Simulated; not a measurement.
Calculated with an electronic-structure code (gas phase, PBE0-D4/def2-TZVP geometries, no zero-point term in ΔE). CBS: MP2 limit from def2 TZ/QZ plus the TZ coupled-cluster correction, frozen cores. Double bonds are as drawn, so ΔE can hold a change between cis and trans. DFT in def2-TZVPP. HSE06 is defined as in plane-wave codes. def2 core potentials past Kr. For Br, In outer-core shells are correlated without core-valence functions, which leaves a few kJ/mol of doubt a bond. Scalar relativity is left out up to krypton. One conformer a species, not always the lowest.

Consider the substitution at a C–C bond: `C/C(O)=C/Cl` + `[OH][InH][Br]` → `C[O][InH][Br]` + `O/C=C\Cl`.

`C/C(O)=C/Cl`:

Cartesian coordinates in Å:
```
C -1.044 0.441 -0.717
C 0.036 -0.233 0.046
O -0.104 -1.571 0.089
C 1.040 0.424 0.628
Cl 2.263 -0.429 1.502
H -2.015 0.217 -0.269
H -1.063 0.072 -1.745
H -0.899 1.520 -0.730
H 0.633 -1.936 0.600
H 1.153 1.495 0.595
```

`[OH][InH][Br]`:

Cartesian coordinates in Å:
```
O -0.388 1.413 0.184
In 0.111 -0.480 -0.066
Br 2.513 -0.753 0.357
H -1.321 1.582 0.030
H -0.915 -1.763 -0.505
```

`C[O][InH][Br]`:

Cartesian coordinates in Å:
```
C 0.380 -0.770 -1.006
O 0.347 -0.777 0.399
In -0.353 0.686 1.506
Br -1.175 2.545 0.102
H -0.034 0.144 -1.449
H 1.414 -0.873 -1.353
H -0.193 -1.620 -1.394
H -0.386 0.665 3.196
```

`O/C=C\Cl`:

Z-matrix (Å, degrees):
```
C
C 1 1.329
O 1 1.339 2 126.4
H 1 1.083 2 120.5 3 180.0
Cl 2 1.727 1 120.6 3 -0.0
H 2 1.078 1 123.5 3 -180.0
H 3 0.968 1 108.3 2 -0.0
```

| level | ΔE (kJ/mol) |
| --- | --- |
| HSE06-D4 | 77.6 |
| CAM-B3LYP-D4 | 73.5 |

Question: What does CCSD(T)/CBS give? (An estimate is asked.)

Answer: the program gave: +78.3 kJ/mol. The listed levels differ from it by -0.7, -4.8 kJ/mol.

Largest T1 diagnostic among the species: 0.014.

From PBE to PBE0 (25 % exact exchange), in def2-TZVPP and without D4, ΔE moves by +4.0 kJ/mol. Leaving LDA and LC-ωPBE aside and taking each functional with its dispersion term where it has one, the values, not all of them listed here, spread over 13.8 kJ/mol, from BLYP-D4 to PBE-QIDH. LDA lies +5.2 kJ/mol from PBE without D4. In def2-TZVPP, CCSD(T) changes the Hartree–Fock value by +6.3 kJ/mol (the triples alone add +0.2 kJ/mol) and MP2 changes it by +13.3 kJ/mol.

CCSD(T)/CBS has its own doubt, a few kJ/mol and more with outer-core shells, so smaller differences from it don't rank the levels.

Wall-clock times of runs on species here (5 to 10 atoms): BLYP-D4/def2-TZVPP single point (4 runs), 1.1 to 2.2 s each on 2 to 4 threads; PBE0-D4/def2-TZVPP single point (4 runs), 1.6 to 3.1 s each on 2 to 4 threads; CAM-B3LYP-D4/def2-TZVPP single point (4 runs), 2.2 to 3.7 s each on 2 to 4 threads; HSE06-D4/def2-TZVPP single point, 3.4 s on 2 threads; PBE0-D4/def2-TZVP relaxation (4 runs), 14 to 22 s each on 2 to 4 threads; PBE0-D4/def2-TZVP vibrational analysis (4 runs), 70 to 89 s each on 2 to 4 threads. They ran on Arm Neoverse V1 or Intel Xeon 6975P-C (where recorded). Some hosts were shared, so the times are rough. The program was a development build.
